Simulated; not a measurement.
Trial structure: Sn(OH)3 (intended: SMILES [OH][Sn]([OH])[OH]), bond O2-H3 stretched by 0.9 A.

```xyz
7

Sn     0.2399     0.7087     0.3947
O      1.5178     0.0156    -1.1205
H      2.6330    -1.3961    -0.6575
O     -0.2105    -0.9562     1.5870
H     -1.1344    -1.0361     1.8307
O     -1.5603     1.1971    -0.5598
H     -1.4855     1.4670    -1.4743
```
Charge 0, spin multiplicity 2.

Level of theory: B3LYP (VWN5)/def2-TZVP with def2 ECPs, unrestricted as run.

After 13 energy evaluations the energy has fallen by 101.5 kcal/mol and the intended bonds are there. Against the start: Newly counted as bonds: O2–H3 (1.86 → 0.97 Å). The end point (C3): minimum.

Final geometry:
Bond lengths (Å): Sn1–O2 1.994, Sn1–O4 1.994, Sn1–O6 1.994, O2–H3 0.966, O4–H5 0.966, O6–H7 0.966; angles (°): O2–Sn1–O4 105.6, O2–Sn1–O6 105.6, O4–Sn1–O6 105.6, Sn1–O2–H3 112.9, Sn1–O4–H5 112.9, Sn1–O6–H7 112.9.

At the end point <S²> = 0.76. Spin–orbit coupling is left out, which matters for heavy atoms. Bonds are judged by distance (1.2 times the sum of covalent radii, 1.32 for bridging hydrogen, 1.5 where pieces are held stiffly; atoms across a flat four-ring of two O, N, S or halogen bridges, and doubly bridged s-block atoms, are not joined).
